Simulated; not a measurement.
Rn, configuration [Rn] (the NIST ground configuration).

Calculated with a radial shooting solver on a logarithmic mesh with Libxc functionals: scalar-relativistic Kohn-Sham, PW91, spin-polarised, spherical densities, point nucleus.

Energy parts (eV):
| part | energy |
|---|---|
| total | -641063.21 |
| kinetic | 735760.37 |
| electron-nucleus | -1608966.98 |
| Hartree | 243615.63 |
| exchange-correlation | -11472.24 |

Orbitals (lengths in bohr, moments of r in powers of bohr; <r^-3> diverges for s and p1/2; r(max) is where P^2 peaks):
orbital  occ.  eigenvalue (eV)      <r>  <r^-3>    r(max)       <r^4>
1s          2        -98660.23  0.01503       -  0.009115   2.775e-07
2s          2        -17965.52  0.06321       -   0.05338  0.00003925
2p          6        -15227.26  0.05800   35880   0.04490  0.00003375
3s          2        -4406.019   0.1631       -    0.1507    0.001397
3p          6        -3632.131   0.1660    8477    0.1519    0.001598
3d         10        -2892.421   0.1506   995.2    0.1239    0.001228
4s          2        -1050.358   0.3565       -    0.3373     0.02951
4p          6        -797.0951   0.3817    2143    0.3577     0.04011
4d         10        -519.4150   0.3988   225.5    0.3621     0.05226
4f         14        -216.7691   0.4071   47.99    0.3207     0.07190
5s          2        -201.7377   0.7685       -    0.7194      0.6191
5p          6        -127.8354   0.8705   446.6    0.8006       1.057
5d         10         -46.3098    1.077   34.48    0.9349       2.815
6s          2         -21.9548    1.862       -     1.645       22.96
6p          6          -7.7659    2.479   47.22     2.063       82.90

The highest occupied level is 6p at -7.766 eV. Summed over all electrons, <r^2> = 76.26 bohr^2, which gives a Langevin (diamagnetic) susceptibility term of -60.4 x 10^-6 cm^3/mol. The density falls to 0.001 e/bohr^3 at r = 4.56 bohr.

The run behind this took 0.33 s on one thread of Arm Neoverse V2. The host was shared with other jobs, which can slow a run.
